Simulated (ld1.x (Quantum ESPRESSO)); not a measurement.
## Scattering properties, PAW potential for barium (Ba)

```json
{
  "Element": "barium",
  "Generator": "ld1.x (Quantum ESPRESSO) 7.5",
  "Type": "PAW",
  "Functional": "PBEsol",
  "Relativity": "scalar-relativistic",
  "Frozen core": "[Kr] 4d10",
  "Valence charge": "10",
  "Reference configuration": "5s2 5p6 5d1 6s1 6p0",
  "Partial waves": "5s (bound): rcut 2.10, rcutus 2.75 bohr; 6s (bound): rcut 2.10, rcutus 2.75 bohr; 5p (bound): rcut 2.75, rcutus 3.65 bohr; 6p (bound, empty): rcut 2.75, rcutus 3.65 bohr; 5d (bound): rcut 2.55, rcutus 2.85 bohr; 5d channel at 2.95 Ry: rcut 2.55, rcutus 2.85 bohr",
  "Local potential": "all-electron potential smoothed inside 2.25 bohr (lloc = -2)",
  "Core correction": "Bessel-smoothed model core inside 1.95 bohr",
  "Augmentation charge": "BESSEL, radius 2.15 bohr"
}
```

The phase is arctan(r·u′/u) with u = r·R(r), unwrapped; energies in Ry, scanned from -4 to 5 Ry. A pole is an energy at which the radial function vanishes at the test radius. The pseudo phase is shifted by a multiple of π to meet the all-electron one at the reference energy, and phase errors are pseudo minus all-electron; the curves can meet again beyond the range given. Levels narrower than the energy grid can be missing from the lists of poles.

Problem. For each channel, where are the poles, and over which energies does the pseudopotential scatter like the atom?

Solution.

```json
{"channel": "s", "radius (bohr)": "3.93", "reference energy (Ry)": "-0.21", "poles, all-electron": "-2.37, 1.09", "poles, pseudo": "-2.37, 1.08, 3.80", "unbroken range about the reference energy with phases within 0.05 rad": "below 2.2", "phase error 1 Ry above the reference energy (rad)": "-0.001"}
{"channel": "p", "radius (bohr)": "3.93", "reference energy (Ry)": "-0.07", "poles, all-electron": "-1.24, 1.85", "poles, pseudo": "-1.63, -1.24, 1.76", "unbroken range about the reference energy with phases within 0.05 rad": "-1.3 to 0.4", "phase error 1 Ry above the reference energy (rad)": "-0.032"}
{"channel": "d", "radius (bohr)": "3.93", "reference energy (Ry)": "-0.10", "poles, all-electron": "0.29, 3.29", "poles, pseudo": "0.30, 3.29", "unbroken range about the reference energy with phases within 0.05 rad": "below 1.4", "phase error 1 Ry above the reference energy (rad)": "+0.005"}
```

The ghost test of this file was not conclusive. Its overlap operator is not positive definite in a basis up to 400 Ry (lowest eigenvalue p -0.31, d -0.29), so the file is unfit for use: the generalised eigenproblem breaks down once the basis is large enough, and its test numbers describe a broken file.

Phases in the s channel:

```
E (Ry)  all-electron  pseudo
 -4.00         1.433   1.433
 -3.76         1.428   1.428
 -3.52         1.422   1.422
 -3.28         1.415   1.415
 -3.04         1.406   1.406
 -2.80         1.394   1.394
 -2.56         1.368   1.368
 -2.32        -1.697  -1.697
 -2.08        -1.755  -1.755
 -1.84        -1.778  -1.778
 -1.60        -1.802  -1.802
 -1.36        -1.831  -1.831
 -1.12        -1.872  -1.872
 -0.88        -1.935  -1.935
 -0.64        -2.045  -2.045
 -0.40        -2.291  -2.291
 -0.16        -3.009  -3.009
  0.08        -4.021  -4.021
  0.32        -4.409  -4.409
  0.56        -4.564  -4.564
  0.80        -4.647  -4.648
  1.04        -4.703  -4.705
  1.28        -4.746  -4.749
  1.52        -4.785  -4.790
  1.76        -4.825  -4.834
  2.00        -4.871  -4.891
  2.24        -4.933  -4.981
  2.48        -5.033  -5.186
  2.72        -5.240  -6.052
  2.96        -5.845  -7.345
  3.20        -6.966  -7.644
  3.44        -7.427  -7.758
  3.68        -7.595  -7.826
  3.92        -7.679  -7.880
  4.16        -7.730  -7.938
  4.40        -7.766  -8.016
  4.64        -7.792  -8.170
  4.88        -7.813  -8.712
```

Timing: the calculation behind this took 2.9 s (wall time) on one thread (processor not recorded).
